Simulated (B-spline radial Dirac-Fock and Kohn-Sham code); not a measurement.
Elastic scattering of 1.5 keV electrons by the Mc atom

Method: relativistic (Dirac) partial waves in the static field of the Dirac-Fock atom with Furness-McCarthy exchange, without polarisation or absorption potentials. Computed with a radial atomic solver.

The run's input, task.json:

```json
{"items": [{
  "Z": 115,
  "q": 0,
  "cfg": [[1, 0, 2], [2, 0, 2], [2, 1, 6], [3, 0, 2], [3, 1, 6], [3, 2, 10], [4, 0, 2], [4, 1, 6], [4, 2, 10], [4, 3, 14], [5, 0, 2], [5, 1, 6], [5, 2, 10], [5, 3, 14], [6, 0, 2], [6, 1, 6], [6, 2, 10], [7, 0, 2], [7, 1, 3]],
  "A": 290,
  "rrms": 6.1036,
  "do": "elastic",
  "energies": [[1500, 0]],
  "theta": [0, 1, 2, 3, 5, 7, 10, 15, 20, 25, 30, 40, 50, 60, 70, 80, 90, 100, 110, 120, 130, 140, 150, 160, 170, 180]
}]}
```

Run with: `python xray2_run.py task.json out`

```tsv
θ (°)	dσ/dΩ (Å²/sr)	Sherman function
0	78.4	0.000
1	73.8	0.000
2	62.2	0.000
3	48.1	0.000
5	25.1	0.001
7	12.6	0.002
10	4.82	0.006
15	1.44	0.009
20	0.669	-0.008
25	0.366	-0.044
30	0.215	-0.074
40	0.115	0.043
50	0.0864	0.201
60	0.0398	0.162
70	0.0136	-0.581
80	0.0400	-0.166
90	0.0613	0.080
100	0.0306	0.292
110	0.00153	-0.160
120	0.0323	-0.354
130	0.0718	-0.182
140	0.0440	-0.146
150	0.000673	-0.804
160	0.0657	0.004
170	0.229	-0.003
180	0.319	0.000
```

The total elastic cross section is 3.08 Å², the first transport cross section 0.608 Å² and the second, weighted with (3/2) sin²θ, 0.634 Å². The mean deflection is ⟨1 − cos θ⟩ = 0.197, and 8.6 % of the collisions scatter beyond 90°.

On this grid of angles the cross section has minima near 70°, 110°, 150°, from interference among the few low partial waves with large phase shifts.

Phase shifts modulo π (rad) for κ = −1 to −5: 0.406, 0.945, -1.204, -0.189, 1.003.
